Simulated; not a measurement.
Reactions of `[SiH3]C([SiH3])=[Se]`.

Calculated with an electronic-structure code (gas phase, PBE0-D4/def2-TZVP geometries, no zero-point term in ΔE). CCSD(T)/CBS adds triple-zeta CCSD(T) − MP2 to the extrapolated MP2 energy (def2 sets, frozen cores). This one scheme is used for every species. DFT in def2-TZVPP. Elements past krypton have def2 core potentials. For As, Ge, In, Se outer-core shells are correlated without core-valence functions, which leaves a few kJ/mol of doubt a bond. Scalar relativity is left out up to krypton. One conformer a species, not always the lowest.

| reaction | PBE0-D4 (kJ/mol) | CCSD(T)/CBS(def2) (kJ/mol) |
| --- | --- | --- |
| `[SiH3]C([SiH3])=[Se]` + `[SH][GeH3]` → `[SiH3][S][GeH3]` + `[SiH3]C=[Se]` | -58 | -57 |
| `[SiH3]C([SiH3])=[Se]` + `N[SiH2][SiH2]Cl` → `[SiH3]N[SiH2][SiH2]Cl` + `[SiH3]C=[Se]` | -43 | -47 |
| `[SiH3]C([SiH3])=[Se]` + `[NH2][In]([OH])[SH]` → `[NH2][In]([SH])[O][SiH3]` + `[SiH3]C=[Se]` | -91 | -101 |
| `[SiH3]C([SiH3])=[Se]` + `C=C[SiH](C)O` → `C=C[SiH](C)O[SiH3]` + `[SiH3]C=[Se]` | -93 | -102 |
| `[SiH3]C([SiH3])=[Se]` + `NC(=O)S` → `O=C(S)N[SiH3]` + `[SiH3]C=[Se]` | -40 | -48 |
| `[SiH3]C([SiH3])=[Se]` + `OC(F)[SiH3]` → `FC([SiH3])O[SiH3]` + `[SiH3]C=[Se]` | -67 | -75 |
| `[SiH3]C([SiH3])=[Se]` + `C1[SiH2][AsH]1` → `[SiH3][As]1C[SiH2]1` + `[SiH3]C=[Se]` | -38 | -35 |
| `[SiH3]C([SiH3])=[Se]` + `C[O][Al]([OH])[F]` → `C[O][Al]([F])[O][SiH3]` + `[SiH3]C=[Se]` | -92 | -100 |
| `[SiH3]C([SiH3])=[Se]` + `NC(O)(O)F` → `NC(O)(F)O[SiH3]` + `[SiH3]C=[Se]` | -65 | -75 |
| `[SiH3]C([SiH3])=[Se]` + `[NH2][AlH][SeH]` → `[SiH3][NH][AlH][SeH]` + `[SiH3]C=[Se]` | -44 | -49 |

Largest T1 diagnostic: 0.015, for `NC(=O)S`.

Wall-clock times of runs on species here (6 to 16 atoms): PBE0-D4/def2-TZVPP single point (22 runs), 1.4 to 15 s each on 2 to 4 threads, plus one NVIDIA H100 GPU for 2 of the runs; PBE0-D4/def2-TZVP vibrational analysis (16 runs), 33 s to 7.6 min each on 2 to 4 threads, plus one NVIDIA H100 GPU for 2 of the runs. They ran on various AMD EPYC, Arm Neoverse and Intel Xeon processors (where recorded). Some hosts and some GPUs were shared, so the times are rough. The program was a development build.
